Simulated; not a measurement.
At32+, 53 electrons, occupied as [Kr] 4d10 4f7.

Calculated with a radial shooting solver on a logarithmic mesh with Libxc functionals: Dirac Kohn-Sham, PBE, spin-unpolarised, spherical densities, finite nucleus; open shells fill j = l - 1/2 first; Fermi nuclear charge, rms radius 5.5391 fm.

Energy parts (Ry):
total: -44794.2520
kinetic: 52977.1277
electron-nucleus: -109532.5651
Hartree: 12503.1317
exchange-correlation: -741.9463

Orbitals (lengths in bohr, moments of r in powers of bohr):
| orbital | occ. | eigenvalue (Ry) | <r^2> | small-component weight |
|---|---|---|---|---|
| 1s1/2 | 2 | -7114.147 | 0.0003254 | 1.06e-01 |
| 2s1/2 | 2 | -1355.713 | 0.004855 | 2.46e-02 |
| 2p1/2 | 2 | -1307.606 | 0.003394 | 2.48e-02 |
| 2p3/2 | 4 | -1116.478 | 0.004570 | 2.15e-02 |
| 3s1/2 | 2 | -391.8662 | 0.03125 | 8.39e-03 |
| 3p1/2 | 2 | -370.0184 | 0.02827 | 8.34e-03 |
| 3p3/2 | 4 | -326.6678 | 0.03441 | 7.41e-03 |
| 3d3/2 | 4 | -290.9907 | 0.02608 | 7.29e-03 |
| 3d5/2 | 6 | -281.8650 | 0.02773 | 7.04e-03 |
| 4s1/2 | 2 | -148.9061 | 0.1393 | 3.16e-03 |
| 4p1/2 | 2 | -139.2383 | 0.1388 | 3.08e-03 |
| 4p3/2 | 4 | -127.3211 | 0.1629 | 2.76e-03 |
| 4d3/2 | 4 | -111.6431 | 0.1597 | 2.58e-03 |
| 4d5/2 | 6 | -109.2879 | 0.1669 | 2.50e-03 |
| 4f5/2 | 6 | -89.34998 | 0.1494 | 2.22e-03 |
| 4f7/2 | 1 | -88.71354 | 0.1524 | 2.19e-03 |

The highest occupied level is 4f7/2 at -1207.0 eV. For comparison, the ionisation energy in NIST's Atomic Spectra Database is 1250 eV (theoretical). In exact Kohn-Sham theory the highest level is minus the ionisation energy, but local and semilocal functionals leave it too shallow, through self-interaction and a potential that decays too fast; potentials with the right tail come closer. The electron density at the nucleus is 3.499e+06 e/bohr^3. Summed over all electrons, <r^2> = 4.459 bohr^2, which gives a Langevin (diamagnetic) susceptibility term of -3.53 x 10^-6 cm^3/mol.

Beside tabulated values, note that spin-unpolarised runs miss the spin-polarisation part of the exchange energy of open shells.

Cost: the run behind this took 0.11 s of wall time on one thread (processor not recorded).
